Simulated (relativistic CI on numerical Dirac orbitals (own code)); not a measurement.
Computed by Dirac-Coulomb-Breit CI, orbitals from a KLI potential per configuration, QED by a radiative potential, unscaled Slater integrals (own radial code, finite nucleus).

Configuration list (outside the closed core [Ne]): 3s²3p⁶, 3s²3p⁵3d, 3s3p⁶3d, 3s²3p⁵4s, 3s²3p⁵4p, 3s²3p⁵4d, 3s²3p⁵4f, 3s3p⁶4s, 3s3p⁶4p, 3s²3p⁵5s, 3p⁶3d4p, 3s3p⁶4d, 3s²3p⁵5p, 3s3p⁶4f, 3s²3p⁵5d, 3s²3p⁵5f, 3s²3p⁵5g, 3s²3p⁵6s, 3s²3p⁵6p, 3s²3p⁵6d, 3s3p⁶5s, 3s3p⁶5p, 3p⁶3d², 3p⁵3d³, 3p⁵3d²4s, 3p⁵3d²4p, 3p⁵3d²4d, 3p⁵3d²4f, 3p⁶3d4s, 3p⁵3d4s², 3p⁵3d4s4p, 3p⁵3d4s4d, 3p⁵3d4s4f. Double excitations out of closed p, d and f shells are left out; levels of such configurations are missing from the list, as are those of other unlisted configurations, and high levels can miss mixing partners. These lack a partner that the ground configuration has and come out too high: 3s²3p⁵5s, 3s²3p⁵5p, 3s²3p⁵5d, 3s²3p⁵5f, 3s²3p⁵5g.

At this charge energies of transitions that change n are usually good to better than 1 %, and those within a shell (Δn = 0) to a few per cent.

Outline of the computed level scheme of Mc XCVIII. Lowest level of each configuration: 3s²3p⁶ ¹S0 at 0.00 eV; 3s²3p⁵3d ³P°0 at 428.43 eV; 3s3p⁶3d ³D1 at 4292.61 eV; 3s²3p⁵4s ³P°2 at 5965.58 eV; 3s²3p⁵4p ³P1 at 6130.53 eV; 3s²3p⁵4d ³P°0 at 7662.20 eV; 3s²3p⁵4f ³D1 at 8060.68 eV; 3p⁶3d² ³F2 at 8614.77 eV; 3p⁵3d³ ³D°2 at 9049.51 eV.

Some strong electric-dipole decays among the lowest 45 levels: 3s²3p⁵4f ³G4 → 3s²3p⁵3d ³F°3 (1.5e+15 s⁻¹); 3s²3p⁵4f ³G5 → 3s²3p⁵3d ³F°4 (1.4e+15 s⁻¹); 3s²3p⁵4d ¹P°1 → 3s²3p⁶ ¹S0 (1.4e+15 s⁻¹); 3s²3p⁵4f ³F4 → 3s²3p⁵3d ³D°3 (1.3e+15 s⁻¹); 3s²3p⁵4f ¹F3 → 3s²3p⁵3d ¹D°2 (1.2e+15 s⁻¹); 3s²3p⁵4f ³F3 → 3s²3p⁵3d ³D°2 (1.2e+15 s⁻¹); 3s²3p⁵4f ¹D2 → 3s²3p⁵3d ¹P°1 (1.2e+15 s⁻¹); 3s²3p⁵4f ³D2 → 3s²3p⁵3d ³P°1 (9.1e+14 s⁻¹).

LS names give the leading component of a level, which can be under half, so a name can repeat, a term be missing and a line seem to break the LS rules.

Cost: the calculation behind this took 3.3 s of wall time on one thread of Intel Xeon 6975P-C (Granite Rapids). The host was shared with other jobs.
